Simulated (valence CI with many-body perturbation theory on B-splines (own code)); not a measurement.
## E1 transitions of Cn XXXII

Calculated by relativistic CI+MBPT: three valence electrons over a frozen Dirac-Fock core [Xe] 4f14 5d10, a basis of 7 s, 7 p, 7 d, 7 f, 4 g, 2 h functions for each j, with the one-electron correlation potential Σ1, the two-electron term Σ2, the three-electron term Σ3, Breit, model QED; selected CI, second order for the rest, scaled by the run's own slope (own B-spline code, finite nucleus).

The last digits are not significant, and no measured levels were compared; by estimate large intervals hold to a few tenths of a per cent, small ones and those within an open d or f shell to about a per cent. Excitations out of the core, of the other parity, are not computed and may begin above about 161 eV (a cautious bound); beyond it only levels of the ground parity were kept, without lifetimes. The start configuration was taken from a lighter ion of the sequence.

Lines 151 to 200 of 578 in falling wavelength, among levels below 161.30 eV, chosen from the strongest by gf and those to the six lowest levels. Wavelengths and rates use the calculated energies. Electric multipoles are in the length gauge, E1 and E2 with the static RPA response of the core. Weak lines are less certain than strong ones. Lines between different terms over intervals too small for the method are left out, as are lines whose strength nearly cancels.

Levels are named by their leading jj configuration (3d3/2^4 stands for four electrons in 3d with j = 3/2), which in mixed levels can hold well under half, so a name can repeat and another be missing. Letters in brackets count levels of one name in rising energy.

```csv
λ vac (nm),Upper,Lower,A (s⁻¹),S (a.u.) with core polarisation,S without
23.82,(5f5/2^2 6p1/2) J=3/2,(5f5/2^2 6s) J=3/2,3.65e+09,9.74e-02,1.44e-01
23.76,(5f7/2^2 6p1/2) J=9/2,(5f7/2^2 6s) J=9/2,7.95e+09,5.26e-01,7.78e-01
23.75,(5f5/2 5f7/2 6p1/2) J=9/2 [b],(5f5/2 5f7/2 6s) J=7/2 [a],2.72e+09,1.80e-01,2.65e-01
23.70,(5f7/2^2 6p1/2) J=13/2,(5f7/2^2 6s) J=13/2,8.14e+09,7.49e-01,1.11e+00
23.59,(5f5/2 5f7/2 6p1/2) J=9/2 [b],(5f5/2 5f7/2 6s) J=9/2 [a],1.24e+08,8.05e-03,1.19e-02
23.55,(5f5/2^2 6p1/2) J=7/2,(5f5/2^2 6s) J=7/2,5.73e+09,2.95e-01,4.37e-01
23.53,(5f5/2 5f7/2 6p1/2) J=3/2 [a],(5f5/2 5f7/2 6s) J=5/2 [a],1.38e+09,3.54e-02,5.22e-02
23.50,(5f5/2 6p1/2^2) J=5/2,(5f5/2 6s 6p1/2) J=5/2 [b],1.41e+10,5.43e-01,8.10e-01
23.47,(5f5/2 5f7/2 6p1/2) J=7/2 [b],(5f5/2 5f7/2 6s) J=7/2 [a],6.18e+08,3.16e-02,4.67e-02
23.44,(5f5/2 6p1/2^2) J=5/2,(5f5/2 6s 6p1/2) J=3/2,9.20e+09,3.51e-01,5.21e-01
23.44,(5f5/2 5f7/2 6p1/2) J=9/2 [b],(5f5/2 5f7/2 6s) J=11/2 [a],4.48e+09,2.85e-01,4.21e-01
23.32,(5f5/2 5f7/2 6p1/2) J=7/2 [b],(5f5/2 5f7/2 6s) J=9/2 [a],3.17e+09,1.59e-01,2.35e-01
23.30,(5f7/2 6p1/2^2) J=7/2,(5f7/2 6s 6p1/2) J=7/2 [b],1.50e+10,7.47e-01,1.11e+00
23.25,(5f7/2 6p1/2^2) J=7/2,(5f7/2 6s 6p1/2) J=5/2,1.01e+10,5.02e-01,7.45e-01
23.24,(5f5/2 5f7/2 6p1/2) J=3/2 [b],(5f5/2 5f7/2 6s) J=5/2 [b],2.06e+09,5.10e-02,7.55e-02
23.24,(5f5/2 5f7/2 6p1/2) J=3/2 [b],(5f5/2 5f7/2 6s) J=3/2 [a],2.44e+09,6.05e-02,8.99e-02
23.21,(5f5/2 5f7/2 6p1/2) J=5/2 [b],(5f5/2 5f7/2 6s) J=7/2 [b],2.98e+08,1.10e-02,1.62e-02
23.08,(5f5/2 6p1/2^2) J=5/2,(5f5/2 6s 6p1/2) J=7/2,1.98e+10,7.21e-01,1.07e+00
23.00,(5f7/2 6p1/2^2) J=7/2,(5f7/2 6s 6p1/2) J=9/2,1.91e+10,9.17e-01,1.37e+00
23.00,(5f5/2 6s 6p1/2) J=7/2,(5f5/2 5f7/2^2) J=5/2 [c],1.09e+09,5.24e-02,7.82e-02
22.99,(5f5/2 5f7/2 6p1/2) J=5/2 [b],(5f5/2 5f7/2 6s) J=5/2 [a],2.40e+08,8.65e-03,1.29e-02
22.66,(5f5/2 6s 6p1/2) J=3/2,(5f5/2 5f7/2^2) J=5/2 [c],1.10e+09,2.53e-02,3.78e-02
22.64,(5f5/2 5f7/2 6p1/2) J=13/2,(5f5/2 5f7/2 6s) J=11/2 [a],4.03e+08,3.23e-02,4.76e-02
22.60,(5f5/2 6s 6p1/2) J=5/2 [b],(5f5/2 5f7/2^2) J=5/2 [c],1.13e+09,3.85e-02,5.76e-02
22.52,(5f5/2 5f7/2 6p1/2) J=5/2 [b],(5f5/2 5f7/2 6s) J=7/2 [a],1.45e+09,4.91e-02,7.30e-02
22.45,(5f5/2 5f7/2 6p1/2) J=11/2 [b],(5f5/2 5f7/2 6s) J=9/2 [a],2.06e+08,1.38e-02,2.05e-02
22.24,(5f5/2 5f7/2 6p1/2) J=3/2 [b],(5f5/2 5f7/2 6s) J=5/2 [a],5.37e+08,1.17e-02,1.75e-02
21.91,(5f7/2^2 6p1/2) J=11/2,(5f5/2 5f7/2 6s) J=11/2 [b],2.22e+08,1.38e-02,2.07e-02
21.78,(5f5/2 6p1/2^2) J=5/2,(5f5/2 6s 6p1/2) J=5/2 [a],1.78e+09,5.44e-02,8.10e-02
21.71,(5f7/2 6p1/2^2) J=7/2,(5f7/2 6s 6p1/2) J=7/2 [a],1.36e+09,5.50e-02,8.21e-02
21.68,(5f7/2 6s 6p1/2) J=9/2,(5f7/2^3) J=7/2,1.01e+09,5.06e-02,7.55e-02
21.57,(5f5/2 5f7/2 6p1/2) J=7/2 [a],(5f5/2^2 6s) J=5/2,2.59e+08,1.03e-02,1.53e-02
21.54,(5f7/2^2 6p1/2) J=13/2,(5f5/2 5f7/2 6s) J=11/2 [b],9.21e+07,6.36e-03,9.35e-03
21.53,(5f7/2^2 6p1/2) J=11/2,(5f5/2 5f7/2 6s) J=13/2,6.71e+07,3.97e-03,5.90e-03
21.46,(5f7/2 6s 6p1/2) J=5/2,(5f7/2^3) J=7/2,1.03e+09,3.02e-02,4.52e-02
21.42,(5f7/2 6s 6p1/2) J=7/2 [b],(5f7/2^3) J=7/2,1.14e+09,4.41e-02,6.60e-02
21.41,(6s 6p1/2^2) J=1/2,(5f7/2^2 6p1/2) J=1/2,3.19e+09,3.09e-02,4.65e-02
21.37,(6s^2 6p1/2) J=1/2,(5f7/2^2 6s) J=1/2,3.67e+09,3.53e-02,5.24e-02
21.24,(5f5/2 5f7/2 6p1/2) J=3/2 [b],(5f5/2^2 6s) J=1/2,3.27e+08,6.18e-03,9.11e-03
21.17,(5f7/2^2 6p1/2) J=13/2,(5f5/2 5f7/2 6s) J=13/2,1.87e+08,1.23e-02,1.81e-02
21.12,(5f5/2 5f7/2 6p1/2) J=11/2 [a],(5f5/2^2 6s) J=9/2,5.16e+08,2.88e-02,4.25e-02
21.10,(5f5/2 5f7/2 6p1/2) J=9/2 [a],(5f5/2^2 6s) J=9/2,1.22e+08,5.66e-03,8.43e-03
20.97,(5f7/2^2 6p1/2) J=7/2,(5f5/2 5f7/2 6s) J=7/2 [b],1.59e+08,5.78e-03,8.58e-03
20.87,(5f7/2^2 6p1/2) J=5/2,(5f5/2 5f7/2 6s) J=3/2 [b],3.85e+08,1.04e-02,1.54e-02
20.86,(5f5/2 5f7/2 6p1/2) J=7/2 [b],(5f5/2^2 6s) J=5/2,2.51e+08,9.01e-03,1.33e-02
20.75,(5f7/2^2 6p1/2) J=7/2,(5f5/2 5f7/2 6s) J=9/2 [b],1.52e+08,5.34e-03,7.96e-03
20.69,(5f7/2^2 6p1/2) J=9/2,(5f5/2 5f7/2 6s) J=7/2 [b],3.59e+08,1.57e-02,2.31e-02
20.66,(5f5/2 6s 6p1/2) J=7/2,(5f5/2 5f7/2^2) J=5/2 [b],2.00e+08,6.96e-03,1.04e-02
20.47,(5f7/2^2 6p1/2) J=9/2,(5f5/2 5f7/2 6s) J=9/2 [b],8.15e+07,3.45e-03,5.08e-03
20.45,(5f5/2 5f7/2 6p1/2) J=9/2 [b],(5f5/2^2 6s) J=9/2,1.46e+08,6.15e-03,9.12e-03
```

Cost: the calculation behind this needed 95 s on one thread of Intel Xeon at 2.3 GHz. The host was shared with other jobs.
